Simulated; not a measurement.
Results of a calculation; reference values are marked as such.
The meitnerium anion Mt-, configuration [Rn] 5f14 6d8 7s2.

Level of theory: scalar-relativistic Kohn-Sham, PBE, spin-polarised, spherical densities, point nucleus; open shells are filled with parallel spins first (spin-orbit coupling, left out, can overturn this in heavy ions); hard spherical wall at 3 bohr (a radial shooting solver on a logarithmic mesh with Libxc functionals).

Energy parts (eV):
total: -1189105.51
kinetic: 1561477.72
electron-nucleus: -3163438.13
Hartree: 430577.92
exchange-correlation: -17723.03

Orbitals (lengths in bohr, moments of r in powers of bohr; <r^-3> diverges for s and p1/2):
orbital,occ.,eigenvalue (eV),<r^-3>
1s up,1,-179602.4,-
1s down,1,-179602.4,-
2s up,1,-36049.10,-
2s down,1,-36049.03,-
2p up,3,-27410.66,102100
2p down,3,-27410.60,102100
3s up,1,-9550.071,-
3s down,1,-9550.046,-
3p up,3,-7240.610,26560
3p down,3,-7240.584,26560
3d up,5,-5793.616,2419
3d down,5,-5793.569,2419
4s up,1,-2653.611,-
4s down,1,-2653.555,-
4p up,3,-1907.510,7612
4p down,3,-1907.461,7612
4d up,5,-1356.466,651.1
4d down,5,-1356.407,651.1
4f up,7,-833.0394,152.5
4f down,7,-832.9826,152.5
5s up,1,-637.8607,-
5s down,1,-637.7232,-
5p up,3,-392.6715,2119
5p down,3,-392.5538,2118
5d up,5,-195.2074,157.7
5d down,5,-195.0969,157.7
5f up,7,-14.6501,24.79
5f down,7,-14.4061,24.89
6s up,1,-78.8262,-
6s down,1,-78.3226,-
6p up,3,-18.5160,359.8
6p down,3,-17.5593,364.3
6d up,5,26.1380,17.47
6d down,3,27.3625,17.59
6f up,0,64.3998,3.968
6f down,0,65.5546,3.899
7s up,1,29.6197,-
7s down,1,30.7303,-
7p up,0,55.5202,227.8
7p down,0,56.4346,226.4
7d up,0,92.9578,28.46
7d down,0,93.8045,28.54

The highest occupied level is 7s down at 30.730 eV. Summed over all electrons, <r^2> = 64.28 bohr^2, which gives a Langevin (diamagnetic) susceptibility term of -50.9 x 10^-6 cm^3/mol.

Time and hardware: the calculation behind this took 0.33 s of wall time on one thread (processor not recorded).
